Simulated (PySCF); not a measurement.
Compound: CH6BBrSi.
Numbering: `[SiH3:1][CH2:2][BH:3][Br:4]` (hydrogens: H5, H6, H7 on Si1; H8, H9 on C2; H10 on B3)

Computed with PySCF at PBE0/pcSseg-1 and CAM-B3LYP/def2-SVPD, non-relativistic, on one gas-phase PBE0-D3(BJ)/def2-SVP geometry that isn't relaxed in the solvent. The solvent is an IEF-PCM continuum (van der Waals radii × 1.2). Specific hydrogen bonds and non-electrostatic terms are outside this model. Spin–orbit coupling is left out although an atom past zinc is present.

Gas phase at PBE0/pcSseg-1: HOMO -8.05 eV, LUMO -1.51 eV, dipole 1.53 D.

Question: What does the continuum do to the energy, the frontier levels and the dipole at PBE0/pcSseg-1 in chloroform and dichloromethane?

Answer: 
```json
{"solvent": "chloroform", "ε": "4.711", "E(solvent) − E(gas) (kJ/mol)": "-4.47", "polarisation term (kJ/mol)": "-4.99", "distortion of the solute (kJ/mol)": "0.52", "HOMO (eV)": "-8.07", "LUMO (eV)": "-1.42", "dipole (D)": "1.91"}
{"solvent": "dichloromethane", "ε": "8.93", "E(solvent) − E(gas) (kJ/mol)": "-5.34", "polarisation term (kJ/mol)": "-6.09", "distortion of the solute (kJ/mol)": "0.75", "HOMO (eV)": "-8.08", "LUMO (eV)": "-1.41", "dipole (D)": "1.98"}
```

The first energy column is the sum of the next two and covers electrostatics alone. From chloroform to dichloromethane the lowering changes by a factor 1.19, Onsager's factor (ε − 1)/(2ε + 1) by 1.18 and ε itself by 1.9.

Question: Which radius a makes the point-dipole formula ΔE = −[(ε − 1)/(2ε + 1)]·μ²/a³ give the value in dichloromethane, with the gas-phase dipole?

Answer: μ = 0.603 au and |ΔE| = 0.00203 Eh give a = 2.23 Å; the farthest nucleus lies 2.89 Å from the centroid of the nuclei, so such a sphere wouldn't even hold the nuclei. The formula assumes a rigid point dipole at the centre of a sphere.

Question: Which ESP-fitted charges (PBE0/pcSseg-1) respond most in chloroform (means over atoms taken as equivalent)?

Answer: 
| atoms | environment | gas (e) | solvent (e) | change |
| --- | --- | --- | --- | --- |
| Br4 | bromine bonded to B | -0.112 | -0.137 | -0.025 |
| Si1 | SiH3 silicon | +0.350 | +0.364 | +0.014 |
| C2 | sp3 carbon bound to silicon | -0.278 | -0.267 | +0.011 |
| B3 | three-coordinate boron | +0.106 | +0.114 | +0.008 |
| H5/H6/H7 | Si–H hydrogen | -0.084 | -0.089 | -0.005 |
| H8/H9 | methylene hydrogen | +0.109 | +0.113 | +0.004 |

Question: Which Mayer bond orders change most in chloroform?

Answer: 
| bond | length (Å) | gas | solvent | change |
| --- | --- | --- | --- | --- |
| B3–Br4 | 1.915 | 1.157 | 1.127 | -0.030 |
| C2–B3 | 1.540 | 1.074 | 1.089 | +0.015 |
| C2–H8 | 1.103 | 0.925 | 0.920 | -0.005 |
| C2–H9 | 1.101 | 0.927 | 0.922 | -0.005 |
| Si1–H6 | 1.492 | 0.946 | 0.943 | -0.003 |
| Si1–H7 | 1.494 | 0.942 | 0.943 | +0.001 |
| B3–H10 | 1.206 | 0.957 | 0.956 | -0.001 |
| Si1–C2 | 1.902 | 0.872 | 0.872 | 0.000 |

Question: How do the nuclear quadrupole coupling constants eQVzz/h respond in chloroform?

Answer: 
```tsv
nucleus	Q (barn)	gas (MHz)	solvent (MHz)	η gas	η solvent
11B at B3	0.04059	4.44	4.45	0.72	0.75
79Br at Br4	0.313	292.36	287.15	0.75	0.72
```

Gas phase at CAM-B3LYP/def2-SVPD: HOMO -9.38 eV, LUMO -0.45 eV, dipole 1.60 D.

Question: What does the continuum do to the energy, the frontier levels and the dipole at CAM-B3LYP/def2-SVPD in chloroform?

Answer: 
```
   solvent      ε  E(solvent) − E(gas) (kJ/mol)  polarisation term (kJ/mol)  distortion of the solute (kJ/mol)  HOMO (eV)  LUMO (eV)  dipole (D)
chloroform  4.711                         -4.63                       -5.22                               0.59      -9.39      -0.34        2.00
```

Question: How does the static polarisability (CAM-B3LYP/def2-SVPD, frozen core, with the continuum's full static response) change?

Answer: 
```csv
medium,isotropic (au),principal values (au),⟨r²⟩ of the electrons (bohr²)
gas,76.4,"65.6, 70.2, 93.4",948.6
chloroform,94.6,"82.2, 88.3, 113.4",948.6
```

The isotropic value in chloroform is 1.24 times the gas-phase one; no cavity-field correction is applied. ⟨r²⟩ is taken about the centre of nuclear charge.

The run took 17 s wall on one thread, Arm Neoverse N1 (aarch64), on a shared host, and the process peaked at 0.78 GiB of memory. This is the whole shielding run at PBE0/pcSseg-1 in dichloromethane, SCF included.

Conformer computed: `[SiH3:1][CH2:2][BH:3][Br:4]`: Si1–C2–B3–Br4 -91°.
